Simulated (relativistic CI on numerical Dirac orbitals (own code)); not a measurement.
**One change at a time: Mt XL**

Base calculation: Dirac-Coulomb-Breit CI, orbitals from a KLI potential per configuration, model QED, unscaled Slater integrals.

CI space (outside the closed core [Kr] 4d10 4f14): 5s²5p⁶5d², 5s²5p⁶5d5f, 5s²5p⁵5d³, 5s²5p⁶5d5g, 5s²5p⁶5d6s, 5s²5p⁵5d²5f, 5s5p⁶5d³, 5s²5p⁶5f6s, 5s²5p⁶5d6p, 5s²5p⁵5d²5g, 5s5p⁶5d²5f, 5s²5p⁶5f², 5s²5p⁵5f³, 5s²5p⁶6s², 5s²5p⁵5f6s². Double excitations out of closed p, d and f shells are left out; levels of such configurations are missing from the list, as are those of other unlisted configurations, and high levels can miss mixing partners. These lack a partner that the ground configuration has and come out too high: 5s²5p⁵5d²5g, 5s5p⁶5d²5f.

The lowest level and the first level of each name with at least 55 % of one term (blank where a level has no safe partner in the second run):

```json
{"Level": "5s²5p⁶5d² ³F2", "Base (cm⁻¹)": "0", "Shift (cm⁻¹)": "0"}
{"Level": "5s²5p⁶5d² ³P0", "Base (cm⁻¹)": "58865", "Shift (cm⁻¹)": "+958"}
{"Level": "5s²5p⁶5d² ³F3", "Base (cm⁻¹)": "270885", "Shift (cm⁻¹)": "-35"}
{"Level": "5s²5p⁶5d² ³P1", "Base (cm⁻¹)": "305636", "Shift (cm⁻¹)": "+1565"}
{"Level": "5s²5p⁶5d² ¹G4", "Base (cm⁻¹)": "307193", "Shift (cm⁻¹)": "+1691"}
{"Level": "5s²5p⁶5d² ³F4", "Base (cm⁻¹)": "562675", "Shift (cm⁻¹)": "+830"}
{"Level": "5s²5p⁶5d² ¹S0", "Base (cm⁻¹)": "647269", "Shift (cm⁻¹)": "-2044"}
{"Level": "5s²5p⁵5d³ ³P°1", "Base (cm⁻¹)": "1830085", "Shift (cm⁻¹)": "-15979"}
{"Level": "5s²5p⁵5d³ ³I°7", "Base (cm⁻¹)": "1836055", "Shift (cm⁻¹)": "-13786"}
{"Level": "5s²5p⁶5d5f ³H°4", "Base (cm⁻¹)": "1853066", "Shift (cm⁻¹)": "+646"}
```

At this charge energies of transitions that change n are usually good to better than 1 %, and those within a shell (Δn = 0) to a few per cent. Terms inside the open d or f shell come out 10 to 20 % too wide with unscaled integrals.

(1) One thing was changed in a second run, which moved the levels as shown. Which?
A. Breit term removed
B. QED terms removed
C. configuration mixing switched off

## Answers

(1) C. Configuration mixing switched off. Without mixing, levels that were pushed by configurations of the same parity and J return to their single-configuration places.

LS names give the leading component of a level, which can be under half, so a name can repeat, a term be missing and a line seem to break the LS rules.

Time and hardware: two timed runs behind this took 2.7 s of wall time each, on one thread of Arm Neoverse N1. The hosts were shared, so the times are rough.
